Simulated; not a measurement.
Values are calculated unless marked as measured or tabulated.
Species: Th3.25+. Configuration: [Hg] 5f(up 0.5, down 0.5) 6p(up 3, down 2.75) (fractional occupations, a model configuration).

Level of theory: scalar-relativistic Kohn-Sham, BLYP, spin-polarised, spherical densities, point nucleus (a radial shooting solver on a logarithmic mesh with Libxc functionals).

Energy parts (hartree):
| part | energy |
|---|---|
| total | -26447.1274 |
| kinetic | 30866.6787 |
| electron-nucleus | -66664.7450 |
| Hartree | 9805.0929 |
| exchange-correlation | -454.1541 |

Orbitals (lengths in bohr, moments of r in powers of bohr; <r^-3> diverges for s and p1/2; r(max) is where P^2 peaks):
| orbital | occ. | eigenvalue (hartree) | <r^-3> | <1/r> | r(max) | <r^2> |
|---|---|---|---|---|---|---|
| 1s up | 1 | -4045.905 | - | 118.3 | 0.008436 | 0.0002779 |
| 1s down | 1 | -4045.904 | - | 118.3 | 0.008436 | 0.0002779 |
| 2s up | 1 | -750.8755 | - | 27.85 | 0.04991 | 0.004166 |
| 2s down | 1 | -750.8753 | - | 27.85 | 0.04991 | 0.004166 |
| 2p up | 3 | -628.1697 | 43330 | 23.49 | 0.04243 | 0.003689 |
| 2p down | 3 | -628.1694 | 43330 | 23.49 | 0.04243 | 0.003689 |
| 3s up | 1 | -188.7505 | - | 10.28 | 0.1411 | 0.02669 |
| 3s down | 1 | -188.7502 | - | 10.28 | 0.1411 | 0.02669 |
| 3p up | 3 | -154.5108 | 10420 | 9.045 | 0.1434 | 0.02843 |
| 3p down | 3 | -154.5105 | 10420 | 9.045 | 0.1434 | 0.02843 |
| 3d up | 5 | -123.8874 | 1180 | 8.414 | 0.1171 | 0.02364 |
| 3d down | 5 | -123.8872 | 1180 | 8.414 | 0.1171 | 0.02364 |
| 4s up | 1 | -48.01689 | - | 4.475 | 0.3147 | 0.1240 |
| 4s down | 1 | -48.01652 | - | 4.475 | 0.3147 | 0.1240 |
| 4p up | 3 | -36.82893 | 2705 | 3.953 | 0.3356 | 0.1443 |
| 4p down | 3 | -36.82854 | 2705 | 3.953 | 0.3356 | 0.1443 |
| 4d up | 5 | -25.25567 | 277.6 | 3.570 | 0.3390 | 0.1581 |
| 4d down | 5 | -25.25525 | 277.6 | 3.570 | 0.3390 | 0.1581 |
| 4f up | 7 | -12.86242 | 61.15 | 3.221 | 0.2962 | 0.1610 |
| 4f down | 7 | -12.86198 | 61.15 | 3.221 | 0.2962 | 0.1610 |
| 5s up | 1 | -11.17015 | - | 1.996 | 0.6593 | 0.5432 |
| 5s down | 1 | -11.16922 | - | 1.996 | 0.6593 | 0.5432 |
| 5p up | 3 | -7.76373 | 618.6 | 1.723 | 0.7326 | 0.6925 |
| 5p down | 3 | -7.76285 | 618.6 | 1.724 | 0.7327 | 0.6924 |
| 5d up | 5 | -4.10968 | 50.64 | 1.416 | 0.8351 | 0.9870 |
| 5d down | 5 | -4.10828 | 50.67 | 1.416 | 0.8351 | 0.9863 |
| 5f up | 0.5 | -0.93659 | 4.360 | 0.8459 | 1.164 | 2.950 |
| 5f down | 0.5 | -0.93222 | 4.375 | 0.8468 | 1.162 | 2.948 |
| 6s up | 1 | -2.50011 | - | 0.8533 | 1.416 | 2.636 |
| 6s down | 1 | -2.49422 | - | 0.8539 | 1.415 | 2.634 |
| 6p up | 3 | -1.67328 | 103.9 | 0.6916 | 1.682 | 3.874 |
| 6p down | 2.75 | -1.66679 | 103.9 | 0.6915 | 1.681 | 3.879 |

The highest occupied level is 5f down at -25.367 eV. Spin moment in Bohr magnetons: 0.25. The density falls to 0.001 e/bohr^3 at r = 3.64 bohr. Summed over all electrons, <r^2> = 51.05 bohr^2, which gives a Langevin (diamagnetic) susceptibility term of -40.4 x 10^-6 cm^3/mol.

Cost: the calculation behind this took 0.39 s of wall time on one thread (processor not recorded).
